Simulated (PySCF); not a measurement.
Species: C7H18AlP.
Structure used (PBE0-D3(BJ)/def2-SVP), in Å, numbered top down from 1:
```
atom  x, y, z in Å
C1    -2.3562   -0.5024    1.3154
C2    -1.5866   -0.6762    0.0103
C3    -2.4459   -0.4090   -1.2208
P4    -0.1293    0.4540    0.0020
Al5   -0.5150    2.8841    0.0805
C6     1.1212   -0.1435   -1.2229
C7     2.1812   -0.1485   -0.0921
C8     3.2477   -1.2210   -0.1641
C9     1.1950   -0.2247    1.1013
H10   -3.2193   -1.1861    1.3408
H11   -2.7338    0.5268    1.4193
H12   -1.7305   -0.7201    2.1949
H13   -1.1769   -1.7013   -0.0421
H14   -3.3075   -1.0949   -1.2378
H15   -1.8831   -0.5544   -2.1558
H16   -2.8316    0.6225   -1.2195
H17    1.0343    3.3245    0.0727
H18   -1.3192    3.0182    1.4669
H19   -1.3444    3.0862   -1.2835
H20    1.3215    0.4914   -2.0965
H21    0.8755   -1.1641   -1.5606
H22    2.6577    0.8456   -0.0723
H23    2.7963   -2.2263   -0.1860
H24    3.9196   -1.1713    0.7070
H25    3.8628   -1.1072   -1.0703
H26    1.4515    0.3486    2.0024
H27    0.9689   -1.2668    1.3824
```

NICS is the negative of the GIAO shielding at a point without a nucleus: at the ring centre (0) and 1 Å above and below it (1); zz is the component along the ring normal. Level: GIAO PBE0/pcSseg-1 (PySCF, non-relativistic, gas phase) on the PBE0-D3(BJ)/def2-SVP geometry, one conformer.

Ring bond lengths (Å), with Mayer bond orders in brackets: P4–C6 1.850 (0.97), C6–C7 1.550 (0.97), C7–C9 1.550 (0.97), C9–P4 1.850 (0.97).

Q: What do the NICS probes read (ppm)?

A: 
```
       ring                                             type  NICS(0)  NICS(1), two faces  NICS(1)zz, two faces  rms pucker (Å)  centre to ring atoms, mean (Å)
P4–C6–C7–C9  4-membered ring with P; formal bonds all single     -3.4         -2.4 / -1.3             1.6 / 7.0            0.14                            1.19
```

Q: What can be read from them?

A: 
- P4–C6–C7–C9: mean NICS(1)zz 4.3 ppm, deshielded. P4, C6, C7, C9 have four or more neighbours, so the value isn't read as a sign of a π ring current. The two faces differ by 5.4 ppm, so no symmetry operation interchanges them.

Q: Give the inner angles of the rings and the Hirshfeld charges of the ring atoms.

A: 
- P4–C6–C7–C9: P4 77.9° (+0.292 e), C6 88.9° (-0.102 e), C7 97.3° (-0.013 e), C9 88.8° (-0.102 e); sum 352.9° against 360° for a flat convex ring.

Q: How do the values depend on the level or the medium?

A: 
```json
{"level": "PBE0/pcSseg-1, gas", "NICS(0), P4–C6–C7–C9": "-3.4", "mean NICS(1)zz, P4–C6–C7–C9": "4.3"}
{"level": "WP04/pcSseg-1, gas", "NICS(0), P4–C6–C7–C9": "-3.3", "mean NICS(1)zz, P4–C6–C7–C9": "4.0"}
{"level": "PBE0/pcSseg-1, IEF-PCM acetone", "NICS(0), P4–C6–C7–C9": "-3.0", "mean NICS(1)zz, P4–C6–C7–C9": "4.5"}
{"level": "PBE0/pcSseg-1, IEF-PCM methanol", "NICS(0), P4–C6–C7–C9": "-3.0", "mean NICS(1)zz, P4–C6–C7–C9": "4.5"}
```

The geometry is the same throughout; the continuum's cavity takes Bondi-type radii × 1.2.

Time: 85 s wall (grids of density and orbitals included); peak memory 1.2 GiB. Hardware: one thread, Arm Neoverse V1 (aarch64) (shared host). This is the whole shielding run at PBE0/pcSseg-1, SCF included.
